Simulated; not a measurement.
Sg0.25+, configuration [Rn] 5f(5/2: 6, 7/2: 7.75) 6d4 7s2 (fractional occupations, a model configuration). Calculated with a radial shooting solver on a logarithmic mesh with Libxc functionals: Dirac Kohn-Sham, LDA (Slater exchange, Perdew-Wang correlation), spin-unpolarised, spherical densities, point nucleus; open shells fill j = l - 1/2 first.

X-ray form factor f0, the Fourier transform of the density (f0(0) = 105.75):

| sin(theta)/lambda (1/angstrom) | f0 (electrons) |
|---|---|
| 0.05 | 104.323 |
| 0.1 | 100.640 |
| 0.15 | 95.863 |
| 0.2 | 90.825 |
| 0.25 | 85.876 |
| 0.3 | 81.125 |
| 0.4 | 72.390 |
| 0.5 | 64.849 |
| 0.6 | 58.518 |
| 0.8 | 48.836 |
| 1 | 41.906 |
| 1.25 | 35.523 |
| 1.5 | 30.520 |
| 2 | 22.696 |

Run time: the run behind this took 0.31 s on one thread (processor not recorded).
